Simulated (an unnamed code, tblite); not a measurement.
Cost and result up the ladder for W(NtBu)2F2 (C₈H₁₈F₂N₂W) (31 atoms). Total charge 0; singlet. Geometry: PBE-D4/def2-SVP.

| atom | x (Å) | y (Å) | z (Å) |
| --- | --- | --- | --- |
| W1 | 1.9073 | 0.3417 | -0.9853 |
| N2 | 1.4682 | 0.8898 | 0.6305 |
| C3 | 0.7527 | 1.1558 | 1.8587 |
| C4 | -0.0484 | -0.0911 | 2.2823 |
| C5 | -0.1930 | 2.3529 | 1.6322 |
| C6 | 1.7988 | 1.4988 | 2.9409 |
| H7 | 0.6216 | -0.9670 | 2.3916 |
| H8 | -0.5579 | 0.0838 | 3.2516 |
| H9 | -0.8205 | -0.3367 | 1.5272 |
| H10 | -0.7356 | 2.6036 | 2.5662 |
| H11 | 0.3797 | 3.2447 | 1.3097 |
| H12 | -0.9385 | 2.1191 | 0.8462 |
| H13 | 2.4911 | 0.6479 | 3.0969 |
| H14 | 2.3970 | 2.3794 | 2.6342 |
| H15 | 1.3003 | 1.7287 | 3.9045 |
| N16 | 0.5655 | -0.5513 | -1.7008 |
| C17 | -0.7365 | -1.1603 | -1.8724 |
| C18 | -1.8346 | -0.1521 | -1.4795 |
| C19 | -0.8190 | -2.4249 | -0.9936 |
| C20 | -0.8781 | -1.5402 | -3.3619 |
| H21 | -1.7502 | 0.7713 | -2.0868 |
| H22 | -2.8417 | -0.5873 | -1.6423 |
| H23 | -1.7471 | 0.1280 | -0.4111 |
| H24 | -1.7965 | -2.9313 | -1.1290 |
| H25 | -0.0153 | -3.1382 | -1.2634 |
| H26 | -0.7042 | -2.1655 | 0.0771 |
| H27 | -0.8014 | -0.6387 | -4.0019 |
| H28 | -0.0763 | -2.2445 | -3.6591 |
| H29 | -1.8592 | -2.0230 | -3.5490 |
| F30 | 3.3318 | -0.8973 | -0.7710 |
| F31 | 2.1399 | 1.9037 | -2.0424 |

The unnamed code on 4 threads of Arm Neoverse V1 on a shared host; xTB runs through tblite. Times are rough, summed over both states, and most runs start from the orbitals of an earlier one. PBE0-D4/def2-SVP serves as the yardstick here, not as an exact answer. The other state is a triplet at its own geometry.

In the def2 sets W takes a core potential; there is no spin–orbit coupling. The xTB rows come from tblite.

Run but left out: HF/def2-SVP, MP2/def2-SVP (triplet: ⟨S²⟩ 2.33, where a pure state has 2.00).

xTB has no spin-polarisation term.

| level | functions | wall time | triplet − singlet (eV) | difference from PBE0-D4/def2-SVP (eV) |
| --- | --- | --- | --- | --- |
| GFN2-xTB | 75 | – | 1.65 | -0.53 |
| GFN1-xTB | 93 | – | 3.01 | 0.83 |
| PBE-D4/def2-SVP | 290 | 25 s | 2.25 | 0.07 |
| PBE0-D4/def2-SVP | 290 | 36 s | 2.18 | 0.00 |
